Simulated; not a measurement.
Stepwise reaction of `C=[CH][Zn][CH]=C` with hydrogen, as a gas-phase model of exchange steps in deposition or etching. ΔE in kJ/mol; ΔG adds harmonic PBE0-D4 terms to CCSD(T)/CBS, at 1 bar.

Gas-phase electronic energies from the program, PBE0-D4/def2-TZVP geometries. CCSD(T)/CBS is the MP2 limit (def2-TZVPP, def2-QZVPP) plus CCSD(T) − MP2 in def2-TZVPP, frozen cores. This one scheme is used for every species. Functionals use def2-TZVPP. B3LYP here is the variant with VWN-RPA as its local correlation; programs differ in this. Scalar relativity is left out up to krypton. Each species was taken in one conformer, which may not be the lowest.

| step | reaction | PBE-D4 | B3LYP-D4 | ωB97M-V | CCSD(T)/CBS | ΔG(500 K) |
| --- | --- | --- | --- | --- | --- | --- |
| 1 | `C=[CH][Zn][CH]=C` + H₂ → `C=[CH][ZnH]` + `C=C` | -28.7 | -35.2 | -35.3 | -29.6 | -26.7 |
| 2 | `C=[CH][ZnH]` + H₂ → `[ZnH2]` + `C=C` | -28.3 | -35.0 | -35.1 | -29.7 | -20.2 |

Question: By hand: ΔE of the 2 steps together at CCSD(T)/CBS.

Answer: (-29.6) + (-29.7) = -59.3 kJ/mol, or -29.6 kJ/mol a step.

In ΔE the steps differ by no more than 0.1 kJ/mol. All are downhill at CCSD(T)/CBS. ΔG lies between -26.7 and -20.2 kJ/mol a step. PBE-D4 differs from CCSD(T)/CBS by 0.9 to 1.4 kJ/mol a step. Only this route is followed, and other bonds may react first. Isolated molecules leave out the surface, adducts and barriers. Largest T1 diagnostic: 0.016.

Wall times of runs on species here (2 to 11 atoms): PBE0-D4/def2-TZVPP single point (5 runs), 0.05 to 3.8 s each; PBE0-D4/def2-TZVP vibrational analysis (5 runs), 0.15 s to 3.4 min each. They ran on 2 to 4 threads of AMD EPYC 7R13 or Arm Neoverse V1 (where recorded). Some hosts were shared, and the program was a development build.
